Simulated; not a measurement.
Reactions of C$_{2}$H$_{7}$FSSi (`CC[SiH](F)S`).

Calculated with an electronic-structure code (gas phase, PBE0-D4/def2-TZVP geometries, no zero-point term in ΔE). CCSD(T)/CBS is the MP2 limit (def2-TZVPP, def2-QZVPP) plus CCSD(T) − MP2 in def2-TZVPP, frozen cores. This one scheme is used for every species. Functionals use def2-TZVPP. B3LYP here is the variant with VWN-RPA as its local correlation; programs differ in this. Elements past krypton have def2 core potentials. For Ge, I outer-core shells are correlated without core-valence functions, which leaves a few kJ/mol of doubt a bond. Scalar relativity is left out up to krypton. Each species was taken in one conformer, which may not be the lowest.

```csv
reaction,CCSD(T)/CBS(def2) (eV)
`CC[SiH](F)S` + HI → `CC[SiH](F)I` + H₂S,-0.31
`CC[SiH](F)S` + `F[SiH2][GeH3]` → `F[SiH2][SiH](F)S` + `C[CH2][GeH3]`,0.44
`CC[SiH](F)S` → `CCF` + `[SiH]S`,3.96
`CC[SiH](F)S` → `C[SiH](F)CS`,0.67
`CC[SiH](F)S` + H–F → `CC[SiH](F)F` + H₂S,?
`CC[SiH](F)S` + H₂S → `F[SiH](S)S` + `CC`,-0.62
`CC[SiH](F)S` + H₂O → `OC[SiH](F)S` + CH₄,?
```

Problem. Fill in the missing values. (Estimate.)

Solution. The program gave: `CC[SiH](F)S` + H–F → `CC[SiH](F)F` + H₂S: -0.91 eV; `CC[SiH](F)S` + H₂O → `OC[SiH](F)S` + CH₄: +0.63 eV.

Largest T1 diagnostic: 0.016, for `[SiH]S`.

Wall times of runs on species here (2 to 12 atoms): PBE0-D4/def2-TZVPP single point (17 runs), 0.15 to 5.5 s each; PBE0-D4/def2-TZVP vibrational analysis (14 runs), 0.8 s to 3 min each. They ran on 2 to 4 threads of various AMD EPYC and Arm Neoverse processors (where recorded). Some hosts were shared, and the program was a development build.
